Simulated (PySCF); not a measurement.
Compound: C5H5NO.
Atom-mapped SMILES: `[OH:1][c:2]1[cH:3][cH:4][cH:5][n:6][cH:7]1` (hydrogens: H8 on O1; H9 on C3; H10 on C4; H11 on C5; H12 on C7)

Cartesian coordinates in Å at the GFN2-xTB level; atoms count from 1:
```xyz
12
C5H5NO angstrom
O      2.222    0.713   -0.371
C      0.966    0.255   -0.140
C     -0.121    1.074   -0.436
C     -1.395    0.595   -0.195
C     -1.538   -0.682    0.329
N     -0.511   -1.463    0.611
C      0.707   -1.010    0.383
H      2.870    0.044   -0.118
H      0.054    2.058   -0.843
H     -2.260    1.203   -0.411
H     -2.513   -1.102    0.535
H      1.518   -1.686    0.630
```

Computed, not measured: PBE0/pcSseg-1 in PySCF (dipole) on a GFN2-xTB geometry, gas phase.

Take the most abundant isotopes and a rigid rotor. The values belong to one conformer with, in the numbering `[OH:1][c:2]1[cH:3][cH:4][cH:5][n:6][cH:7]1`, H–O1–C2–C3 180°.

Q: What are A, B and C (cm⁻¹)?

A: Ia = 85.57, Ib = 186.25, Ic = 271.82 u·Å²; 505379 MHz·u·Å²/I gives 5906, 2713 and 1859 MHz, that is A = 0.19700, B = 0.09051, C = 0.06202 cm⁻¹.

Q: What kind of rotor is it?

A: An asymmetric top: κ = (2 × 2713 − 5906 − 1859)/(5906 − 1859) = -0.58.

Q: Is it planar, by Δ = Ic − Ia − Ib?

A: Planar: Δ = Ic − Ia − Ib = 0.00 u·Å². For a rigid frame Δ = −2 Σ m c², so it vanishes when all atoms lie in the ab plane; here none is more than 0.01 Å from it.

Q: Where do the levels up to J = 2 lie, in cm⁻¹?

A: Above 0(0,0):
J = 1: 1(0,1) 0.1525, 1(1,1) 0.2590, 1(1,0) 0.2875
J = 2: 2(0,2) 0.4526, 2(1,2) 0.5356, 2(1,1) 0.6211, 2(2,1) 0.9405, 2(2,0) 0.9455
Those of J = 1 are B + C, A + C and A + B.

Q: Predict some low-J microwave lines.

A: The dipole components are |μa| = 1.16 D, |μb| = 0.58 D, |μc| = 0.00 D; the mirror of this Cs structure is the ab plane, so μc vanishes by symmetry (the 0.01 D computed is a residue) and there are no c-type lines. The squared components, which scale the intensities, stand as 1.00 : 0.25 (a : b). Some lines, for components of 0.1 D or more:

| type | branch | J(Ka,Kc) | MHz | lower level (cm⁻¹) |
| --- | --- | --- | --- | --- |
| a | Q | 1(1,0) ← 1(1,1) | 854 | 0.259 |
| a | Q | 2(1,1) ← 2(1,2) | 2563 | 0.536 |
| a | R | 1(0,1) ← 0(0,0) | 4573 | 0.000 |
| b | Q | 2(1,1) ← 2(0,2) | 5051 | 0.453 |
| b | R | 2(0,2) ← 1(1,1) | 5803 | 0.259 |
| b | R | 1(1,1) ← 0(0,0) | 7765 | 0.000 |
| a | R | 2(1,1) ← 1(1,0) | 9999 | 0.288 |
| b | R | 2(1,2) ← 1(0,1) | 11484 | 0.153 |
| b | R | 2(2,1) ← 1(1,0) | 19577 | 0.288 |
| b | R | 2(2,0) ← 1(1,1) | 20581 | 0.259 |

Q: Estimate the classical rotational partition function at 25 K, 50 K and 500 K.

A: Point group Cs, symmetry number σ = 1; q = (√π/σ)·√((kT/h)³/(ABC)), k/h = 20836.6 MHz/K: 3860 at 25 K, 10900 at 50 K, 345000 at 500 K.

Whether it is a minimum is left open (no frequencies). Zero-point vibration and centrifugal distortion are left out. Quadrupole hyperfine structure (14N) is left out.

The PBE0/pcSseg-1 NMR shielding run behind this (12 atoms in its input) took 16 s on one thread (processor not recorded).
